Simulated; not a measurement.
Species: Hs VIII. Configuration: [Rn] 5f14 6d1. Method: Dirac Kohn-Sham, PBE, spin-unpolarised, spherical densities, finite nucleus; open shells fill j = l - 1/2 first; Fermi nuclear charge, rms radius 5.97 fm (estimated from 0.836 A^(1/3) + 0.57 fm); computed with a radial shooting solver on a logarithmic mesh with Libxc functionals.

Spin-orbit splittings of the eigenvalues, e(l+1/2) - e(l-1/2), with zeta = 2 splitting/(2l+1) and mean radii in bohr:

| shell | occ. | splitting (eV) | zeta (eV) | <r> j=l-1/2 | <r> j=l+1/2 |
|---|---|---|---|---|---|
| 2p | 6 | 8832 | 5888 | 0.03386 | 0.04655 |
| 3p | 6 | 2117 | 1412 | 0.1056 | 0.1282 |
| 3d | 10 | 378.3 | 151.3 | 0.1095 | 0.1158 |
| 4p | 6 | 594.1 | 396.1 | 0.2404 | 0.2822 |
| 4d | 10 | 99.63 | 39.85 | 0.2741 | 0.2855 |
| 4f | 14 | 28.85 | 8.242 | 0.2654 | 0.2708 |
| 5p | 6 | 164.6 | 109.8 | 0.4980 | 0.5822 |
| 5d | 10 | 23.78 | 9.514 | 0.6221 | 0.6485 |
| 5f | 14 | 4.566 | 1.305 | 0.7835 | 0.8021 |
| 6p | 6 | 32.80 | 21.87 | 1.090 | 1.294 |
| 6d | 1 | 3.405 | 1.362 | 1.566 | 1.630 |

Run time: the calculation behind this needed 0.22 s of wall time on one thread (processor not recorded).
